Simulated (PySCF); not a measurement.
# Au(CO)(NCS): computed shieldings and shifts

Au(CO)(NCS), C2AuNOS, point group C∞v.

Geometry (Å), atoms numbered from 1 in this order:
```xyz
6

Au    0.0091    0.0062    0.8120
C     0.0074    0.0124    2.7010
O     0.0021    0.0118    3.8330
N     0.0072   -0.0039   -1.1260
C    -0.0053   -0.0095   -2.3166
S    -0.0204   -0.0170   -3.9033
```

GIAO calculations in PySCF on the PBE0-D3(BJ)/def2-SVP structure: isolated species, scalar relativity only through the core potential, equivalent atoms averaged; basis pcSseg-1 (def2-TZVP on Au).

**Question.** Give the isotropic shieldings (ppm) with B3LYP, PBE0.

**Answer.** 
| atoms | environment | B3LYP | PBE0 |
| --- | --- | --- | --- |
| S6 | sulfur bonded to C | 752 | 762 |
| O3 | oxygen bonded to C | -31.6 | -31.6 |
| N4 | nitrogen bonded to C, Au | 116.8 | 123.1 |
| C2 | carbon bonded to Au, O | 5.4 | 9.0 |
| C5 | carbon bonded to N, S | 31.6 | 36.6 |
| HOMO–LUMO gap (eV) | – | 3.68 | 4.10 |

**Question.** And the chemical shifts, against references computed in the same way?

**Answer.** 
```csv
atoms,"nucleus, reference",B3LYP,PBE0
S6,"³³S, CS2",-267,-267
O3,"¹⁷O, H2O",365.7,366.2
N4,"¹⁵N, NH3",146.7,142.6
C2,"¹³C, TMS",173.9,175.4
C5,"¹³C, TMS",147.6,147.8
```

**Question.** Which part of the shielding of S6 depends on the functional?

**Answer.** Diamagnetic: B3LYP 1056, PBE0 1056 ppm; paramagnetic: B3LYP -304, PBE0 -293 ppm. The diamagnetic part, set mainly by inner electrons, hardly moves; the paramagnetic part goes with low-lying magnetically allowed excitations and carries the spread.

Au is described by an effective core potential, so it has no shielding of its own here; spin–orbit effects on the atoms bonded to it, which can be large, are absent, and the values of these neighbours are rough. Unscaled 17O shifts of doubly bonded oxygen tend to come out too high, by tens of ppm or more. Experimental scales use liquid or dissolved standards, which lie at an offset from isolated NH3 (liquid NH3: subtract about 20 ppm) and H2O (liquid H2O: subtract about 36 ppm).

The B3LYP/pcSseg-1 Au:def2-TZVP NMR shielding run behind this (6 atoms in its input) needed 13 s on one thread (processor not recorded).
